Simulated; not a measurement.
One change: `C=C(C)[SiH2]F` becomes `C=C(C)C=O`.

PBE0-D4/def2-TZVP geometries, multiplicity 1. Each molecule was computed in one conformer, which needn't be the lowest.

```csv
property,`C=C(C)[SiH2]F`
LUMO energy (PBE0/def2-TZVPP) / eV,-0.37
HOMO energy (PBE0/def2-TZVPP) / eV,-7.76
HOMO–LUMO gap (PBE/def2-TZVPP) / eV,5.27
size of the dipole moment (ωB97M-V/def2-TZVPP) / D,1.78
HOMO energy (B3LYP/def2-TZVPP) / eV,-7.54
HOMO–LUMO gap (B3LYP/def2-TZVPP) / eV,6.95
```

**Question.** Give the same properties after the change, and the shifts. (Best estimate.)

**Answer.** Computed: 
```tsv
property	`C=C(C)C=O`	shift
LUMO energy (PBE0/def2-TZVPP) / eV	-1.70	-1.33
HOMO energy (PBE0/def2-TZVPP) / eV	-7.52	0.24
HOMO–LUMO gap (PBE/def2-TZVPP) / eV	3.16	-2.11
size of the dipole moment (ωB97M-V/def2-TZVPP) / D	2.88	1.10
HOMO energy (B3LYP/def2-TZVPP) / eV	-7.28	0.26
HOMO–LUMO gap (B3LYP/def2-TZVPP) / eV	5.35	-1.60
```

With PBE0 the HOMO rises by 0.24 eV and the LUMO falls by 1.33 eV, so the gap narrows by about 1.57 eV. PBE moves the HOMO by 0.77 eV and ωB97M-V by 0.03 eV. Dipoles are sizes alone; their direction can turn.

B3LYP here is the variant with VWN-RPA as its local correlation; programs differ in this.

Positive LUMOs are unbound, so they and the gaps depend on the basis.

Wall-clock times of runs on species here (11 to 12 atoms): PBE0-D4/def2-TZVPP single point (2 runs), 2.2 s each; B97M-V/def2-TZVPP single point, 7.5 s; PBE0-D4/def2-TZVP relaxation (2 runs), 20 to 22 s each; PBE0-D4/def2-TZVP vibrational analysis, 2 min. They ran on 4 threads of Arm Neoverse V1 or Arm Neoverse V2. The hosts were shared with other jobs. The program was a development build.
